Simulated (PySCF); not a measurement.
# Removing the step error of a finite difference

System: C$_{2}$H$_{8}$Cl$_{2}$Si$_{2}$ (SMILES [SiH3]CC[SiH](Cl)Cl), singlet, geometry from GFN2-xTB, atoms displaced at random by about 0.03 Å a coordinate. Level: HF/STO-3G, gradient (PySCF). Sums are taken with unrounded values, so a last digit can differ.

Central differences of the energy along y of atom 1 gave a gradient component of -0.073844 Eh/bohr at step 0.05 and -0.076089 Eh/bohr at step 0.2 (atomic units).

Task: Extrapolate to zero step.

Result: The leading error of a symmetric difference goes as h², so A(h) = A0 + c h². Then c = (-0.076089 - (-0.073844))/(0.2² - 0.05²) = -0.0599 (atomic units) and A0 = -0.073844 - c × 0.05² = -0.073694 Eh/bohr. The analytic value from the same program and level is -0.073694 Eh/bohr: the smaller step missed it by -0.000149, the extrapolation by 0.000000.
